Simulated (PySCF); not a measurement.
An unknown shows these calculated signals:

¹H NMR (500 MHz, computed): δ 8.93 (m, 1H), 7.19 (m, 1H), 3.33 (s, 6H).

¹³C{¹H} NMR (computed): δ 221.9 (C), 182.1 (C), 163.3 (CH), 117.7 (CH), 44.7 (CH3).

Computed data (PySCF 2.14): GFN2-xTB geometry, shielding tensors at PBE0/pcSseg-1 (GIAO). Averaged over atoms made equivalent by symmetry, fast rotation or ring inversion, non-relativistic, single conformer, gas phase.

Chemical shifts δ = σref − σ; TMS for ¹H and ¹³C, all at this level.

**Question.** Which of these does the molecule contain: a C≡C triple bond, a benzene ring, a tert-butyl group, an N-methyl group?

**Answer.** 
- A C≡C triple bond: no.
- A benzene ring: no.
- A tert-butyl group: no.
- An N-methyl group: yes (δC 44.7; δH 3.33 (s)).

The data belong to `CN(C)c1ccpc(Cl)p1`, C₆H₈ClNP₂; they needn't prove each group on their own.

Carbon signals by region: 3 in the far downfield region (above 160 ppm), 1 in the sp2 and nitrile region (100–160 ppm), 1 below 50 ppm. Above 160 ppm: 221.9, aromatic carbon bearing chlorine, 182.1, aromatic carbon bearing nitrogen, 163.3, aromatic CH.

Carbons that carry Cl, above all several Cl atoms, come out too deshielded, partly because spin–orbit coupling is missing. Splittings by ³¹P in the carbon and heteronuclear signals aren't shown, as no couplings were computed. Shifts are as computed. Against solution values, carbons near 30 ppm lie about +3 ppm off and those near 130 ppm about +5 ppm; carbons on Cl a further +6 ppm. Of 1211 compounds with measured shifts, 218 miss one by over three times the rms of a fit or turn the order of signals round; such compounds aren't used in these exercises. No couplings were computed; multiplicities are counted from neighbouring protons, with m where these are inequivalent, close in shift, in a saturated or five-membered ring or joined by F or P, and br s for small geminal =CH2 splittings.

Time and hardware: the PBE0/pcSseg-1 NMR shielding run behind this (18 atoms in its input) took 2.2 min of wall time on one thread (processor not recorded).
